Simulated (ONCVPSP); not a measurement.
BLYP ONCV dataset for actinium (Ac), scalar-relativistic all-electron reference.

ONCVPSP 4.0.1 was run on this input:

```
# ATOM AND REFERENCE CONFIGURATION
# atsym  z   nc   nv     iexc    psfile
  Ac 89.00   12    5  -106131      upf
#
#   n    l    f
    1    0    2.00
    2    0    2.00
    2    1    6.00
    3    0    2.00
    3    1    6.00
    3    2   10.00
    4    0    2.00
    4    1    6.00
    4    2   10.00
    4    3   14.00
    5    0    2.00
    5    1    6.00
    5    2   10.00
    6    0    2.00
    6    1    6.00
    6    2    1.00
    7    0    2.00
#
# PSEUDOPOTENTIAL AND OPTIMIZATION
# lmax
    3
#
#   l,   rc,      ep,       ncon, nbas, qcut
    0    2.60    0.00    4    7    5.40
    1    2.55    0.00    4    7    6.30
    2    1.70    0.00    4    9   10.90
    3    2.15    0.44    4    7    4.80
#
# LOCAL POTENTIAL
# lloc, lpopt,  rc(5),   dvloc0
    4    5    1.30    0.00
#
# VANDERBILT-KLEINMAN-BYLANDER PROJECTORs
# l, nproj, debl
    0    2    0.30
    1    2    0.90
    2    2    1.70
    3    2    2.60
#
# MODEL CORE CHARGE
# icmod, fcfact, rcfact
    3    4.25    1.45
#
# LOG DERIVATIVE ANALYSIS
# epsh1, epsh2, depsh
   -4.00    5.00    0.02
#
# OUTPUT GRID
# rlmax, drl
    6.00    0.01
#
# TEST CONFIGURATIONS
# ncnf
    4
# nvcnf
#   n    l    f
    5
    5    2   10.00
    6    0    2.00
    6    1    6.00
    6    2    1.00
    7    0    1.00
#
    5
    5    2   10.00
    6    0    2.00
    6    1    6.00
    6    2    1.00
    7    0    0.00
#
    5
    5    2   10.00
    6    0    2.00
    6    1    6.00
    6    2    0.00
    7    0    0.00
#
    6
    5    2   10.00
    6    0    2.00
    6    1    6.00
    6    2    1.00
    7    0    0.00
    7    1    1.00
#
```

Command:

```bash
oncvpsp.x < Ac.dat > Ac.out
```

Resulting log (shortened: citation, most of the input echo, consistency checks and plot data are left out):

```
[... start of the log left out ...]
         0.00001     0.00027       48.25

Calculating optimized projector #   2

 for l=   2

    Fraction of norm inside rc  0.055497
    Optimizing pswf for qcut=  10.89 a_B^-1,  ecut=  59.34 Ha
    Residual kinetic energy error=  1.43D-09 Ha

    Energy error per electron        Cutoff
         Ha          eV             Ha
         0.01000     0.27211       23.39
         0.00100     0.02721       31.65
         0.00010     0.00272       38.62
         0.00001     0.00027       44.69

   Wellstate for l =  3  n =  6
     eigenvalue =   0.4400
     asymptotic potential =   0.9400
     half-point radius =  6.2380

   Wellstate for l =  3  n =  7
     eigenvalue =   3.0400
     asymptotic potential =   3.5400
     half-point radius =  3.3381

Calculating optimized projector #   1

 for l=   3

    Fraction of norm inside rc  0.128529
    Optimizing pswf for qcut=   4.79 a_B^-1,  ecut=  11.47 Ha
    Residual kinetic energy error=  1.09D+00 Ha
 ERROR pspot:  first pseudo wave function has node,          program will stop
 ERROR pspot: try changing psp parameters for this l
```

The run stopped because the optimised pseudo-wave of the first projector has a node, so the radial equation cannot be inverted for a potential.

The run took about 1.6 s on one core of a shared server CPU.
